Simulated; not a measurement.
Values are calculated unless marked as measured or tabulated.
The ytterbium ion Yb3+, configuration [Xe] 4f13.

Level of theory: Dirac Kohn-Sham, AM05, spin-unpolarised, spherical densities, finite nucleus; open shells fill j = l - 1/2 first; Fermi nuclear charge, rms radius 5.3108 fm (a radial shooting solver on a logarithmic mesh with Libxc functionals).

Energy parts (hartree):
total: -14064.3242
kinetic: 15617.1020
electron-nucleus: -34848.9446
Hartree: 5452.7089
exchange-correlation: -285.1905

Orbitals (lengths in bohr, moments of r in powers of bohr):
orbital  occ.  eigenvalue (hartree)   <1/r>       <r^4>
1s1/2       2             -2246.599   80.56   7.576e-07
2s1/2       2             -381.4977   19.45   0.0001159
2p1/2       2             -364.0629   19.43  0.00007049
2p3/2       4             -325.6390   16.68  0.00009821
3s1/2       2             -86.94669   7.127    0.004359
3p1/2       2             -79.23286   7.047    0.003885
3p3/2       4             -71.07970   6.341    0.004972
3d3/2       4             -57.90595   6.232    0.003449
3d5/2       6             -56.12309   6.061    0.003720
4s1/2       2             -18.08797   2.988      0.1054
4p1/2       2             -14.96522   2.879      0.1173
4p3/2       4             -13.10950   2.632      0.1509
4d3/2       4              -7.96256   2.412      0.2053
4d5/2       6              -7.62383   2.352      0.2229
4f5/2       6              -1.35174   1.807       1.284
4f7/2       7              -1.30032   1.779       1.410
5s1/2       2              -3.14821   1.128       3.710
5p1/2       2              -2.27537   1.001       5.966
5p3/2       4              -2.02856  0.9179       7.979
5d3/2       0              -0.92935  0.6345       36.82
5d5/2       0              -0.90792  0.6192       40.02
6s1/2       0              -0.87802  0.4424       125.7

The highest occupied level is 4f7/2 at -35.383 eV. For comparison, the ionisation energy in NIST's Atomic Spectra Database is 43.61 eV (semi-empirical). In exact Kohn-Sham theory the highest level is minus the ionisation energy, but local and semilocal functionals leave it too shallow, through self-interaction and a potential that decays too fast; potentials with the right tail come closer.

Beside tabulated values, note that spin-unpolarised runs miss the spin-polarisation part of the exchange energy of open shells.

The calculation behind this needed 0.16 s of wall time on one thread of Arm Neoverse V2. The host was shared with other jobs, which can slow a run.
